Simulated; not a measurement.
Ionisation ladder of thorium, from Th I to Th XXII. Each ion is in the ground configuration listed by NIST, and IE = E(next ion) - E(this ion). All-electron calculation, scalar-relativistic Kohn-Sham, r2SCAN, spin-polarised, spherical densities, finite nucleus; open shells are filled with parallel spins first (spin-orbit coupling, left out, can overturn this in heavy ions); meta-GGA in the generalised Kohn-Sham scheme; Fermi nuclear charge, rms radius 5.7848 fm. Program: a radial shooting solver on a logarithmic mesh with Libxc functionals.

| species | configuration | E (hartree) | IE, Delta-SCF (eV) | -e(HOMO) (eV) | HOMO | <r> HOMO (bohr) | IE, NIST (eV) | kind | error (eV) |
|---|---|---|---|---|---|---|---|---|---|
| Th I | [Rn] 6d2 7s2 | -26436.6301 | 6.595 | 3.568 | 6d up | 3.08 | 6.307 | exp. | +0.289 |
| Th II | [Rn] 6d1 7s2 | -26436.3877 | 11.471 | 9.785 | 6d up | 2.84 | 12.1 | exp. | -0.629 |
| Th III | [Rn] 5f1 6d1 | -26435.9662 | 17.454 | 13.611 | 5f up | 1.66 | 18.32 | semi-emp. | -0.866 |
| Th IV | [Rn] 5f1 | -26435.3248 | 28.790 | 22.400 | 5f up | 1.57 | 28.65 | exp. | +0.142 |
| Th V | [Rn] | -26434.2667 | 61.176 | 55.551 | 6p | 1.81 | 58 | theory | +3.176 |
| Th VI | [Hg] 6p5 | -26432.0185 | 72.550 | 66.895 | 6p down | 1.77 | 69 | theory | +3.450 |
| Th VII | [Hg] 6p4 | -26429.3524 | 83.803 | 78.272 | 6p down | 1.73 | 82 | theory | +1.803 |
| Th VIII | [Hg] 6p3 | -26426.2727 | 100.66 | 94.425 | 6p up | 1.69 | 95 | theory | +5.7 |
| Th IX | [Hg] 6p2 | -26422.5735 | 113.21 | 107.01 | 6p up | 1.66 | 118 | theory | -4.8 |
| Th X | [Hg] 6p1 | -26418.4130 | 125.52 | 119.51 | 6p up | 1.62 | 133 | theory | -7.5 |
| Th XI | [Hg] | -26413.8004 | 167.67 | 160.93 | 6s | 1.40 | 165 | theory | +2.7 |
| Th XII | [Xe] 4f14 5d10 6s1 | -26407.6385 | 184.44 | 177.58 | 6s up | 1.38 | 181 | theory | +3.4 |
| Th XIII | [Xe] 4f14 5d10 | -26400.8606 | 266.35 | 254.76 | 5d | 0.895 | 262 | theory | +4.3 |
| Th XIV | [Xe] 4f14 5d9 | -26391.0725 | 290.10 | 278.32 | 5d down | 0.883 | 285 | theory | +5.1 |
| Th XV | [Xe] 4f14 5d8 | -26380.4116 | 314.22 | 302.28 | 5d down | 0.872 | 310 | theory | +4.2 |
| Th XVI | [Xe] 4f14 5d7 | -26368.8642 | 338.64 | 326.59 | 5d down | 0.861 | 336 | theory | +2.6 |
| Th XVII | [Xe] 4f14 5d6 | -26356.4194 | 363.13 | 351.11 | 5d down | 0.849 | 362 | theory | +1.1 |
| Th XVIII | [Xe] 4f14 5d5 | -26343.0747 | 397.69 | 384.97 | 5d up | 0.840 | 389 | theory | +8.7 |
| Th XIX | [Xe] 4f14 5d4 | -26328.4599 | 423.81 | 410.94 | 5d up | 0.830 | 424 | theory | -0.2 |
| Th XX | [Xe] 4f14 5d3 | -26312.8852 | 450.25 | 437.24 | 5d up | 0.821 | 451 | theory | -0.7 |
| Th XXI | [Xe] 4f14 5d2 | -26296.3388 | 476.96 | 463.84 | 5d up | 0.812 | 480 | theory | -3.0 |
| Th XXII | [Xe] 4f14 5d1 | -26278.8109 | 503.71 | 490.64 | 5d up | 0.803 | 508 | theory | -4.3 |

Reference values: NIST Atomic Spectra Database (exp. = measured, semi-emp. = semi-empirical, theory = theoretical value adopted there). Errors are taken from the NIST values before rounding. The ionisation energy per charge of the ion left behind rises most, in proportion, at Th V ([Rn]), from 7.198 to 12.235 eV. Against the entries that are not theoretical the mean signed error is -1.2 % and the largest -5.2 %. Open shells are spherical and high-spin; term and fine-structure splittings are not resolved. Spin-orbit splitting is averaged out at the scalar-relativistic level.

Run times: 23 timed runs behind this took 0.17 to 0.22 s of wall time each (median 0.19 s), on one thread (processor not recorded).
